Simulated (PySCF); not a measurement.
Constitutional and geometric isomers with formula C2H7NO. Isolated molecules, 0 K electronic values unless said otherwise. One relaxed conformer stands for each flexible species; it need not be the lowest. Strings in code marks are SMILES.

Method: PBE-D3(BJ)/def2-TZVP // B3LYP-D3(BJ)/def2-TZVP run with PySCF. All candidates: neutral, multiplicity 1. Excitations are Tamm–Dancoff values on a coarser integration grid. The basis has no diffuse functions, so Rydberg states are missing or too high.

```
Quantity                Value
-------------------  --------
S1 excitation (TDA)   6.14 eV
T1 excitation (TDA)   5.95 eV
HOMO                 -5.90 eV
```

Q: Name which member has these values.
A) `COCN`
B) `CNCO` (C–N–C–O torsion 171°, N–C–O–H torsion -49°)
C) `C[C@@H](N)O`

A: C, `C[C@@H](N)O`. The others give `COCN`: 6.02 eV, 5.77 eV, -5.66 eV; `CNCO` (C–N–C–O torsion 171°, N–C–O–H torsion -49°): 5.83 eV, 5.57 eV, -5.34 eV
